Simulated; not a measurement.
The numbers below are computed, except where a source is named.
Problem. Excited configurations of neutral radium: one electron is placed in a higher orbital outside [Rn] 7s1. The ground configuration is [Rn] 7s2. Code: a radial shooting solver on a logarithmic mesh with Libxc functionals. Model: scalar-relativistic Kohn-Sham, PBE, spin-polarised, spherical densities, finite nucleus; open shells are filled with parallel spins first (spin-orbit coupling, left out, can overturn this in heavy ions); Fermi nuclear charge, rms radius 5.7211 fm. Excitation = E - E(ground); binding = E(ion) - E, where the ion is the core of charge +1; n* = 1/sqrt(2 binding) in atomic units, and the quantum defect is n - n*.

| outer orbital | excitation (eV) | binding (eV) | n* | quantum defect | eigenvalue (eV) | <r> (bohr) |
|---|---|---|---|---|---|---|
| 5f | 4.215 | 1.075 | 3.558 | 1.442 | -0.408 | 14.12 |
| 6d | 1.556 | 3.734 | 1.909 | 4.091 | -1.376 | 4.412 |
| 7p | 1.961 | 3.329 | 2.022 | 4.978 | -1.830 | 6.340 |

Estimate the row for 7d.

Solution. excitation (eV) 3.813; binding (eV) 1.477; n* 3.036; quantum defect 3.964; eigenvalue (eV) -0.779; <r> (bohr) 12.31. The Delta-SCF ionisation energy is 5.290 eV (NIST Atomic Spectra Database: 5.278 eV, measured). Self-interaction in the functional shifts the binding energies and quantum defects, so they are the method's values and not measured ones.

Cost: 6 timed runs behind this took 0.31 to 0.86 s of wall time each (median 0.35 s), on one thread (processor not recorded).
